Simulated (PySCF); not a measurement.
Order these species by their calculated properties.

Species are written as SMILES; each is one conformer at its optimised geometry, gas phase, non-relativistic unless stated; the electronic structure was computed with PySCF and density fitting.

Dipoles, sizes and rotational constants follow the conformer. The torsions of the flexible species, by atom-mapped SMILES:
- `[CH3:1][S@:2](=[O:3])[CH2:4][C:5]#[O+:6]`: C1–S2–C4–C5 50°
- `[CH:1]#[C:2][c:3]1[cH:4][cH:5][c:6]([CH:7]=[O:8])[cH:9][cH:10]1`: C5–C6–C7–O8 180°
- `[CH:1]#[C:2][CH2:3][C:4]1=[CH:5][C@@H:6]1[F:7]`: C2–C3–C4–C5 -7°
- `[CH:1]#[C:2][c:3]1[cH:4][cH:5][cH:6][cH:7][c:8]1[CH:9]=[O:10]`: C7–C8–C9–O10 0°
- `[CH3:1][O:2][CH2:3]/[CH:4]=[CH:5]/[C:6](=[O:7])[OH:8]`: C1–O2–C3–C4 180°, O2–C3–C4–C5 0°, C4–C5–C6–O7 180°, H–O8–C6–C5 180°
- `[CH3:1][C@H:2]([CH:3]=[O:4])[CH2:5][O:6][CH:7]=[O:8]`: C1–C2–C3–O4 -127°, C1–C2–C5–O6 -64°, C2–C5–O6–C7 -77°, C5–O6–C7–O8 1°

The conformers of `OCC1CCCC1` aren't listed.

(1) Rank by HOMO energy, highest first (PBE0/def2-SVPD at GFN2-xTB geometries).
A. `C#CCC1=C[C@@H]1F`
B. `OCC1CCCC1`
C. `C[S@](=O)CC#[O+]`
D. `C#Cc1ccc(C=O)cc1`

(2) By how much do the two ends of that ranking differ?

(3) Rank by dipole moment, highest first (PBE0/def2-SVPD at GFN2-xTB geometries).
A. `COC/C=C/C(=O)O`
B. `C#CC1=CC=C(C=O)C=C1`
C. `C#CCC1[C@@H](F)C=1`
D. `C/N=C/[SiH3]`
E. `C#CC1=CC=CC=C1C=O`

(4) Rank by HOMO–LUMO gap, highest first (PBE0/def2-SVPD at GFN2-xTB geometries).
A. `C/N=C/[SiH3]`
B. `C[C@H](C=O)COC=O`
C. `C#Cc1ccccc1C=O`
D. `COC/C=C/C(=O)O`

(5) Rank by electronic spatial extent ⟨r²⟩ about the centre of nuclear charge, highest first (PBE0/def2-SVPD at GFN2-xTB geometries).
A. `C(=O)(O)/C=C/COC`
B. `C#CC1=CC=C(C=O)C=C1`
C. `C/N=C/[SiH3]`
D. `C#CCC1=C[C@@H]1F`
E. `C[S@](=O)CC#[O+]`
F. `C#C[C@@H]1C(=C)[C@@H]1F`
G. `O=COC[C@@H](C=O)C`
H. `C(=O)c1ccccc1C#C`

(6) By how much do the two ends of that ranking differ?

(7) Rank by lowest triplet excitation (Tamm–Dancoff), highest first (TDA PBE0/def2-SVPD at GFN2-xTB geometries).
A. `C(#C)CC1=C[C@@H]1F`
B. `OCC1CCCC1`
C. `C#Cc1ccc(C=O)cc1`
D. `F[C@]12C=C[C@@H]2C=C1`
E. `C#C[C@@H]1C(=C)[C@@H]1F`
F. `COC/C=C/C(=O)O`
G. `C(#[O+])C[S@](C)=O`
H. `[SiH3]/C=N/C`

(8) By how much do the two ends of that ranking differ?

(9) Rank by smallest rotational constant, highest first (GFN2-xTB).
A. `C1=C[C@]2(F)C=C[C@H]12`
B. `COC/C=C/C(=O)O`
C. `C(=O)OC[C@H](C)C=O`
D. `C#CC1=CC=CC=C1C=O`

Answers

(1) D (-7.37 eV), B (-7.71 eV), A (-7.98 eV), C (-13.11 eV).

(2) By 5.74 eV, between `C#Cc1ccc(C=O)cc1` and `C[S@](=O)CC#[O+]`.

(3) A (4.08 D), E (3.49 D), B (3.25 D), C (2.07 D), D (1.31 D).

(4) B (6.70 eV), D (6.49 eV), A (6.32 eV), C (5.16 eV).

(5) B (1671 bohr²), A (1487 bohr²), H (1388 bohr²), G (1084 bohr²), D (917 bohr²), F (727 bohr²), E (695 bohr²), C (551 bohr²).

(6) By 1120 bohr², between `C#Cc1ccc(C=O)cc1` and `C/N=C/[SiH3]`.

(7) B (6.57 eV), A (4.76 eV), E (4.19 eV), F (3.84 eV), D (3.63 eV), H (3.51 eV), C (3.05 eV), G (2.36 eV).

(8) By 4.21 eV, between `OCC1CCCC1` and `C[S@](=O)CC#[O+]`.

(9) A (2.489 GHz), C (1.119 GHz), D (0.783 GHz), B (0.733 GHz).

Cost: 10 timed runs behind this (TDDFT PBE0/def2-SVPD; inputs of 11 to 19 atoms) took 9.3 s to 2.1 min of wall time each (median 50 s), on one thread of various Arm Neoverse and Intel Xeon processors (where recorded). Some hosts were shared, so the times are rough.
